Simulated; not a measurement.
Results of a calculation; reference values are marked as such.
All-electron atom: the francium ion Fr4+ in [Hg] 6p1 7p2 (not the ground configuration).

Code: a radial shooting solver on a logarithmic mesh with Libxc functionals. Model: scalar-relativistic Kohn-Sham, LDA (Slater exchange, Perdew-Wang correlation), spin-polarised, spherical densities, finite nucleus; open shells are filled with parallel spins first (spin-orbit coupling, left out, can overturn this in heavy ions); Fermi nuclear charge, rms radius 5.6951 fm.

Energy parts (eV):
part                       energy
total                  -659337.02
kinetic                 758218.98
electron-nucleus      -1651589.04
Hartree                 245286.22
exchange-correlation    -11253.18

Orbitals (lengths in bohr, moments of r in powers of bohr):
orbital  occ.  eigenvalue (eV)       <r^4>      <r^2>
1s up       1        -101285.1   2.630e-07  0.0003060
1s down     1        -101285.1   2.630e-07  0.0003060
2s up       1        -18575.50  0.00003698   0.004605
2s down     1        -18575.47  0.00003698   0.004605
2p up       3        -15725.01  0.00003196   0.004007
2p down     3        -15724.97  0.00003196   0.004007
3s up       1        -4621.363    0.001314    0.02953
3s down     1        -4621.323    0.001314    0.02953
3p up       3        -3817.609    0.001508    0.03105
3p down     3        -3817.564    0.001508    0.03105
3d up       5        -3056.490    0.001159    0.02576
3d down     5        -3056.449    0.001159    0.02576
4s up       1        -1156.705     0.02755     0.1386
4s down     1        -1156.642     0.02755     0.1386
4p up       3        -893.4057     0.03748     0.1600
4p down     3        -893.3379     0.03748     0.1599
4d up       5        -607.4001     0.04844     0.1766
4d down     5        -607.3263     0.04843     0.1765
4f up       7        -296.7098     0.06403     0.1862
4f down     7        -296.6319     0.06399     0.1861
5s up       1        -273.3285      0.5553     0.6267
5s down     1        -273.1646      0.5546     0.6264
5p up       3        -195.0332      0.9297     0.8024
5p down     3        -194.8435      0.9257     0.8011
5d up       5        -108.6095       2.158      1.187
5d down     5        -108.2769       2.126      1.180
6s up       1         -75.5073       12.51      2.992
6s down     1         -74.4025       12.30      2.967
6p up       1         -55.6998       24.53      4.167
6p down     0         -54.3870       23.98      4.123
6d up       0         -34.4052       77.60      7.360
6d down     0         -32.8447       75.46      7.242
7s up       0         -31.7698       185.8      11.77
7s down     0         -30.0264       188.2      11.79
7p up       2         -25.4421       329.6      15.70
7p down     0         -23.7385       354.9      16.21

The highest occupied level is 7p up at -25.442 eV. The configuration is held as typed, so some empty levels lie below it. The density falls to 0.001 e/bohr^3 at r = 5.10 bohr.

The calculation behind this took 0.34 s of wall time on one thread (processor not recorded).
